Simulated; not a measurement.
A geometry optimisation was started from the structure below. [CH7Si2]+ (intended: bonds 2 C–H, 2 C–Si, 5 H–Si), all coordinates scaled by 0.88.

```xyz
10

Si     1.5236     0.3505    -0.1143
C      0.1764    -0.5517    -0.2697
Si    -1.3502     0.1165     0.2949
H      2.7109    -0.1245     0.0120
H      1.4888     1.6328    -0.1138
H      0.0345    -0.7671    -1.1943
H      0.2996    -1.3958     0.1785
H     -2.2305    -0.7558    -0.0313
H     -1.4643     1.2371    -0.3233
H     -1.1889     0.2579     1.5614
```
Charge +1, spin multiplicity 1.

Question: Where does a relaxation with PBE/def2-TZVP, restricted take it?

Answer: After 26 energy evaluations the energy has fallen by 5.06 eV and it rearranges. Against the start: Newly counted as bonds: Si1–Si3 (2.91 → 2.50 Å), Si1–H10 (3.19 → 1.70 Å). The end point (C2v): minimum.

Final geometry:
Distances (Å): Si1–C2 1.870, Si1–Si3 2.502, Si1–H4 1.482, Si1–H5 1.482, Si1–H10 1.697, C2–Si3 1.870, C2–H6 1.096, C2–H7 1.096, Si3–H8 1.482, Si3–H9 1.482, Si3–H10 1.697; angles (°): C2–Si1–Si3 48.0, C2–Si1–H4 118.6, C2–Si1–H5 118.6, C2–Si1–H10 90.5, Si3–Si1–H4 115.5, Si3–Si1–H5 115.5, Si3–Si1–H10 42.5, H4–Si1–H5 119.8, H4–Si1–H10 98.3, H5–Si1–H10 98.3, Si1–C2–Si3 84.0, Si1–C2–H6 114.8, Si1–C2–H7 114.8, Si3–C2–H6 114.8, Si3–C2–H7 114.8, H6–C2–H7 111.3, Si1–Si3–C2 48.0, Si1–Si3–H8 115.5, Si1–Si3–H9 115.5, Si1–Si3–H10 42.5, C2–Si3–H8 118.6, C2–Si3–H9 118.6, C2–Si3–H10 90.5, H8–Si3–H9 119.8, H8–Si3–H10 98.3, H9–Si3–H10 98.3, Si1–H10–Si3 94.9.

On the way the run lingered on a plateau 0.58 eV above its end. Bonds are judged by distance (1.2 times the sum of covalent radii, 1.32 for bridging hydrogen, 1.5 where pieces are held stiffly; atoms across a flat four-ring of two O, N, S or halogen bridges, and doubly bridged s-block atoms, are not joined).
